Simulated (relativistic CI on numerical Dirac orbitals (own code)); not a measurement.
**Cn12+: q coefficients and field-shift factors**

Computed by Dirac-Coulomb-Breit CI, separate exchange-only KLI orbitals for each configuration, derivatives by finite differences, unscaled Slater integrals, QED left out (own radial code, finite nucleus).

Configurations in the expansion (outside the closed core [Xe] 4f14 5d10): 5f¹⁴6s²6p⁶, 5f¹⁴6s²6p⁵6d, 5f¹⁴6s²6p⁵6f, 5f¹³6s²6p⁶6d, 5f¹⁴6s6p⁶6d, 5f¹⁴6s²6p⁵7s, 5f¹³6s²6p⁶7s. Double excitations out of closed p, d and f shells are left out; levels of such configurations are missing from the list, as are those of other unlisted configurations, and high levels can miss mixing partners.

With x = (α/α₀)² − 1 an excitation energy changes as ω = ω₀ + qx; K = 2q/ω₀ is the relative enhancement. Terms are leading LS components, so labels can repeat. The field-shift factor is F = δν/δ⟨r²⟩ for the transition from the lowest level.

Lowest level 5f¹⁴6s²6p⁶ ¹S0.

```csv
Level,ω₀ (cm⁻¹),q (cm⁻¹),F (GHz/fm²)
5f¹⁴6s²6p⁵6d ³P°0,400431,19660,164
5f¹⁴6s²6p⁵6d ³P°1,413474,23350,171
5f¹⁴6s²6p⁵6d ³F°3,424438,20480,165
5f¹⁴6s²6p⁵6d ³D°2,427849,20860,168
5f¹⁴6s²6p⁵6d ³F°4,457924,57430,216
5f¹⁴6s²6p⁵6d ¹D°2,464637,56520,225
5f¹⁴6s²6p⁵6d ³D°3,480397,56810,218
5f¹⁴6s²6p⁵6d ¹P°1,527532,44200,291
5f¹⁴6s²6p⁵7s ³P°2,624460,-291400,2690
5f¹⁴6s²6p⁵7s ¹P°1,635789,-269700,2550
5f¹³6s²6p⁶6d ³P°2,654938,-220800,434
5f¹³6s²6p⁶6d ³H°5,662227,-222000,382
5f¹³6s²6p⁶6d ³F°3,669375,-221400,384
```

At this charge transitions that keep the count of f electrons are usually good to a few per cent. Levels and lines within the n = 5 or 6 shells can be off by up to 10 % or somewhat more, and those that change n by about 2 %, since core polarisation is missing. Levels that differ in their count of f electrons can be misplaced by several ten thousand cm⁻¹, since the correlation energy of f electrons is missing or only estimated; rates across such gaps can be off by orders of magnitude.

Which transition from the lowest level has the largest |K|?

5f¹⁴6s²6p⁵7s ³P°2 at 624460 cm⁻¹, K = -0.933.
